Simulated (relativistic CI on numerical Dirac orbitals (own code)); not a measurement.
What each ingredient does to the levels of Cn LXVII

Base calculation: Dirac-Coulomb-Breit CI, orbitals from a KLI potential per configuration, model QED (radiative potential, 1s self-energy scaled to tabulated hydrogen-like ionisation energies up to Z = 110 and extrapolated), unscaled Slater integrals.

CI space (outside the closed core [Ar] 3d10): 4s2 4p6 4d10, 4s2 4p6 4d9 4f, 4s2 4p5 4d10 4f, 4s 4p6 4d10 4f, 4s2 4p6 4d9 5s, 4s2 4p6 4d9 5p, 4s2 4p6 4d9 5d, 4s2 4p5 4d10 5s, 4p6 4d10 4f2, 4p6 4d9 4f3, 4p5 4d10 4f3, 4p6 4d9 4f2 5s, 4p6 4d9 4f2 5p, 4p6 4d9 4f2 5d. Double excitations out of closed p, d and f shells are left out; levels of such configurations are missing from the list, as are those of other unlisted configurations, and high levels can miss mixing partners. These lack a partner that the ground configuration has and come out too high: 4s2 4p5 4d10 5s.

The lowest level and the first level of each name with at least 55 % of one term (blank where a level has no safe partner in the second run):

```tsv
Level	Base (eV)	Shift (eV)
4s2 4p6 4d10 1S_0	0.00	0.00
4s2 4p6 4d9 4f 3P°_0	376.19	+1.06
4s2 4p6 4d9 4f 3P°_1	383.28	+1.44
4s2 4p6 4d9 4f 3H°_6	432.18	+3.56
4s2 4p6 4d9 4f 3F°_4	441.72	+3.07
4s2 4p6 4d9 4f 3G°_5	444.81	+3.15
4s2 4p6 4d9 4f 3H°_4	536.19	+4.24
4s2 4p6 4d9 4f 3G°_3	549.81	+3.84
4s2 4p6 4d9 4f 1P°_1	590.58	+3.68
4s2 4p5 4d10 4f 3D_1	895.30	+4.85
4s2 4p5 4d10 4f 3G_5	946.74	+6.76
4s2 4p5 4d10 4f 3F_4	958.69	+6.47
4s2 4p5 4d10 4f 1D_2	959.97	+6.24
4s2 4p6 4d9 5s 3D_3	1234.42	-0.40
4s2 4p6 4d9 5s 1D_2	1236.87	-0.44
4s2 4p6 4d9 5s 3D_1	1384.96	+1.70
4s2 4p6 4d9 5s 3D_2	1386.40	+1.79
4s2 4p6 4d9 5p 3F°_2	1498.17	-0.64
4s2 4p6 4d9 5p 3F°_4	1713.04	+0.78
4s2 4p6 4d9 5p 3D°_3	1718.45	+0.68
4s2 4p5 4d10 5s 3P°_2	1750.34	+2.79
4s2 4p5 4d10 5s 1P°_1	1754.86	+2.83
```

At this charge energies of transitions that change n are usually good to better than 1 %, and those within a shell (Δn = 0) to a few per cent.

One thing was changed in a second run, which moved the levels as shown. Which?
A. non-relativistic limit
B. Breit term removed
C. configuration mixing switched off
D. QED terms removed

B. Breit term removed. The Breit term mainly narrows fine-structure intervals, so removing it widens them.

LS names give the leading component of a level, which can be under half, so a name can repeat, a term be missing and a line seem to break the LS rules.

Timing: of two timed runs behind this, the shorter took 1 s of wall time and the longer 1.5 s, on one thread of Intel Xeon 6975P-C (Granite Rapids). The hosts were shared with other jobs.
